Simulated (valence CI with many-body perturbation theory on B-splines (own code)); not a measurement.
# Which ion has this spectrum?

A relativistic CI+MBPT calculation for an atom or ion with 23 electrons gives these levels (eV):

```tsv
J	Parity	E	g
5/2	even	0.00	1.19
5/2	even	400.34	1.29
11/2	even	414.36	1.07
7/2	even	415.88	1.15
3/2	even	421.63	1.07
9/2	even	426.67	1.11
5/2	even	435.16	1.10
7/2	even	441.28	1.04
1/2	even	446.71	1.64
3/2	even	476.59	0.80
5/2	even	815.37	1.33
11/2	even	825.72	1.08
7/2	even	828.79	1.19
9/2	even	830.33	1.12
```

The energies are calculated, and their last digits are not significant.

(1) Which is it?
A. Hs85+
B. Sg83+
C. Bh84+
D. Ds87+

## Answers

(1) A. Hs85+, ground level (3d3/2^4 3d5/2) J=5/2.

Timing: the run behind this needed 36 s of wall time on one thread of Intel Xeon at 2.3 GHz. The host was shared, so the time is rough.
